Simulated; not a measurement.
Values are calculated unless marked as measured or tabulated.
Isoelectronic series with 19 electrons, all held in the configuration [Ar] 4s1, which need not be the ground one along the series. Level of theory: Dirac Kohn-Sham, PBE, spin-unpolarised, spherical densities, finite nucleus; Fermi nuclear charge, rms radius of each element as measured or else 0.836 A^(1/3) + 0.57 fm (a radial shooting solver on a logarithmic mesh with Libxc functionals). Total energies (hartree) and orbital eigenvalues (Ry):

| ion | E (hartree) | 4s1/2 | 3p3/2 | 3p1/2 |
|---|---|---|---|---|
| K | -602.08908 | -0.17044 | -1.37611 | -1.39570 |
| Cr5+ | -1043.24399 | -4.19472 | -9.83783 | -9.92870 |
| Cu10+ | -1612.78274 | -11.69016 | -24.19799 | -24.46168 |
| Se15+ | -2312.57205 | -22.47902 | -44.23884 | -44.84417 |
| Ru25+ | -4114.08556 | -53.99905 | -101.3020 | -103.4692 |
| In30+ | -5223.10327 | -74.84700 | -138.3707 | -142.0045 |
| Xe35+ | -6477.09156 | -99.20110 | -181.1856 | -186.9559 |
| Pr40+ | -7881.7864 | -127.1731 | -229.8007 | -238.5814 |
| Gd45+ | -9443.9593 | -158.8976 | -284.2789 | -297.1929 |
| Tm50+ | -11171.8270 | -194.5369 | -344.6918 | -363.1662 |
| W55+ | -13075.0382 | -234.2839 | -411.1198 | -436.9548 |
| Au60+ | -15165.3956 | -278.3717 | -483.6516 | -519.1087 |
| Po65+ | -17456.9719 | -327.0782 | -562.3847 | -610.3003 |
| Ac70+ | -19967.2215 | -380.7432 | -647.4249 | -711.3605 |
| Pu75+ | -22716.9682 | -439.7711 | -738.8874 | -823.3283 |
| Es80+ | -25735.3465 | -504.7020 | -836.8914 | -947.5375 |

Run times: 16 timed runs behind this needed 0.06 to 0.07 s of wall time each (median 0.06 s), on one thread (processor not recorded).
